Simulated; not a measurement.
`C/C=C/C(=O)OC`, relaxed with RKS PBE0-D4/def2-TZVP from a PBE-D4/def2-SVP geometry. The force threshold is 0.005 eV/Å; the program also tests the step.

Charge 0, multiplicity 1.

Start:

```xyz
15

C     2.250   -1.973    0.428
C     1.477   -0.773   -0.007
C     0.171   -0.541    0.248
C    -0.482    0.696   -0.241
O     0.047    1.588   -0.885
O    -1.795    0.721    0.127
C    -2.519    1.877   -0.299
H     2.683   -2.502   -0.450
H     3.117   -1.677    1.059
H     1.629   -2.691    0.999
H     2.011    0.004   -0.584
H    -0.451   -1.248    0.820
H    -2.483    1.986   -1.403
H    -3.561    1.733    0.041
H    -2.093    2.800    0.147
```

```tsv
step	energy (eV)	largest force (eV/Å)	largest move (Å)
1	-9402.3819	1.272	0.000
2	-9402.4579	0.303	0.037
3	-9402.4632	0.128	0.021
4	-9402.4638	0.057	0.017
5	-9402.4640	0.033	0.006
6	-9402.4641	0.012	0.002
7	-9402.4641	0.013	0.004
8	-9402.4641	0.006	0.003
9	-9402.4641	0.002	0.006
10	-9402.4641	0.003	0.006
```

End:

```xyz
15

C     2.226   -1.955    0.426
C     1.465   -0.757   -0.006
C     0.177   -0.536    0.240
C    -0.477    0.692   -0.239
O     0.047    1.578   -0.865
O    -1.773    0.711    0.118
C    -2.496    1.861   -0.299
H     2.649   -2.473   -0.440
H     3.074   -1.665    1.054
H     1.603   -2.657    0.982
H     2.000    0.005   -0.569
H    -0.434   -1.241    0.794
H    -2.487    1.949   -1.387
H    -3.512    1.723    0.063
H    -2.059    2.766    0.127
```

Hardware: 2 threads of an AMD EPYC 7R13 on a shared host and a share of an NVIDIA H100 80 GB. Wall time 26 s, peak host memory 0.87 GiB.
